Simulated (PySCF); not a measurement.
CH$_{3}$Be (SMILES [Be][CH3]), doublet, at a GFN2-xTB geometry (such geometries of metal compounds can be far from the true shape) (the spin is typed, not shown lowest), atoms displaced at random by about 0.03 Å a coordinate.

Here is a job for PySCF.
```python
from pyscf import gto, scf, dft

mol = gto.Mole()
mol.atom = '''
    Be   -0.879225   -0.554917   -0.774685
    C     0.294064    0.213088    0.297810
    H     0.838296   -0.534841    0.864942
    H    -0.121964    0.868227    0.925861
    H     1.044772    0.760423   -0.312536
'''
mol.basis = 'def2-svp'
mol.charge = 0
mol.spin = 1
mol.verbose = 4
mol.build()

mf = dft.UKS(mol)
mf.xc = 'tpss'
mf.kernel()
g = mf.nuc_grad_method()
grad = g.kernel()
```

Task: What does this run give for the number of basis functions, nuclear repulsion energy, Mulliken (on the basis functions themselves) charges in atom order, HOMO energy, dipole moment?

Result: 
```yaml
number_of_basis_functions: 38
nuclear_repulsion_energy: 19.7641 Eh
Mulliken (on the basis functions themselves) charges in atom order: Be1 0.20, C2 -0.29, H3 0.04, H4 0.02, H5 0.04
HOMO energy: -4.57 eV
dipole_moment: 0.46 D
```

These values belong to the state on which the SCF converged, which isn't shown to be the lowest.
